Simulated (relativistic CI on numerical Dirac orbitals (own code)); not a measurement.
Method of calculation: Dirac-Coulomb-Breit CI, separate exchange-only KLI orbitals for each configuration, a model potential for QED, unscaled Slater integrals (own radial code, finite nucleus).

CI space (outside the closed core [Ne]): 3s²3p⁶3d², 3s²3p⁵3d³, 3s3p⁶3d³, 3s²3p⁶3d4s, 3s²3p⁶3d4p, 3s²3p⁶3d4d, 3s²3p⁵3d²4s, 3s²3p⁶3d4f, 3s²3p⁵3d²4p, 3s²3p⁶4s², 3s²3p⁵3d²4d, 3s²3p⁶4s4p, 3s3p⁶3d²4s, 3s²3p⁶3d5s, 3s²3p⁶3d5p, 3s²3p⁶4p4d, 3s3p⁶3d²4p, 3s²3p⁶3d5d, 3s²3p⁶3d5f, 3s²3p⁶3d5g, 3s²3p⁶3d6p, 3s²3p⁶3d6f, 3p⁶3d⁴, 3p⁵3d⁵, 3p⁵3d⁴4s, 3s²3p⁶4s4d, 3s²3p⁵4s²4d, 3s²3p⁶4p², 3s²3p⁵4s4p², 3p⁶3d³4s, 3p⁵3d³4s², 3s3p⁶3d4s², 3s3p⁶4s²4p, 3s3p⁶4s²4d. Double excitations out of closed p, d and f shells are left out; levels of such configurations are missing from the list, as are those of other unlisted configurations, and high levels can miss mixing partners. These lack a partner that the ground configuration has and come out too high: 3s²3p⁵3d²4p, 3s²3p⁵3d²4d.

At this charge energies of transitions that change n are usually good to better than 1 %, and those within a shell (Δn = 0) to a few per cent.

Outline of the computed level scheme of Rf LXXXV. Lowest level of each configuration: 3s²3p⁶3d² ³F2 at 0.00 eV; 3s²3p⁵3d³ ³D°2 at 433.55 eV.

Some strong electric-dipole decays among the lowest 45 levels: 3s²3p⁵3d³ ³D°1 → 3s²3p⁶3d² ³P0 (6.1e+12 s⁻¹); 3s²3p⁵3d³ ³D°1 → 3s²3p⁶3d² ³F2 (5.8e+12 s⁻¹); 3s²3p⁵3d³ ³G°3 → 3s²3p⁶3d² ³F2 (5.6e+12 s⁻¹); 3s²3p⁵3d³ ³F°2 → 3s²3p⁶3d² ³F2 (5.5e+12 s⁻¹); 3s²3p⁵3d³ ³P°2 → 3s²3p⁶3d² ³F2 (8.6e+11 s⁻¹); 3s²3p⁵3d³ ³D°3 → 3s²3p⁶3d² ³F2 (8.2e+11 s⁻¹); 3s²3p⁵3d³ ³D°1 → 3s²3p⁶3d² ³F2 (6.2e+11 s⁻¹); 3s²3p⁵3d³ ³D°2 → 3s²3p⁶3d² ³P1 (3.5e+11 s⁻¹).

LS names give the leading component of a level, which can be under half, so a name can repeat, a term be missing and a line seem to break the LS rules.

Run time: the run behind this took 4.2 s on one thread of Arm Neoverse V1. The host was shared with other jobs.
